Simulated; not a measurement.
The nuclear charge of the plutonium ion Pu2+ is varied continuously with 92 electrons held in [Rn] 5f6. Calculated with a radial shooting solver on a logarithmic mesh with Libxc functionals: scalar-relativistic Kohn-Sham, PBE, spin-polarised, spherical densities, finite nucleus; open shells are filled with parallel spins first (spin-orbit coupling, left out, can overturn this in heavy ions); Fermi nuclear charge, rms radius 5.8948 fm. By the Hellmann-Feynman theorem dE/dZ = E(electron-nucleus)/Z, the electronic potential at the nucleus (averaged over a nucleus of fixed radius). The scalar-relativistic energy here is not variational (the density holds large components alone), so the two differ by a part that grows with Z.

Z     E (hartree)  E(electron-nucleus)/Z (hartree)  HOMO  e(HOMO) (eV)  <r> HOMO (bohr)
93    -28747.4312                         -783.524    5f        -4.808            1.619
93.2  -28906.4906                         -786.399    5f        -6.761            1.547
93.4  -29066.1434                         -789.275    5f        -8.920            1.490
93.6  -29226.3903                         -792.154    5f       -11.249            1.442
93.8  -29387.2319                         -795.037    5f       -13.723            1.401
94    -29548.6694                         -797.925    5f       -16.325            1.366
94.2  -29710.7039                         -800.818    5f       -19.043            1.334
94.4  -29873.3366                         -803.716    5f       -21.868            1.305
94.6  -30036.5690                         -806.621    5f       -24.792            1.278
94.8  -30200.4023                         -809.532    5f       -27.810            1.254
95    -30364.8380                         -812.449    5f       -30.918            1.231

The central difference of E at Z = 94 is -808.680 hartree, to compare with the third column; the second derivative is -14.9 hartree.

Cost: 11 timed runs behind this took 0.35 to 0.38 s of wall time each (median 0.35 s), on one thread (processor not recorded).
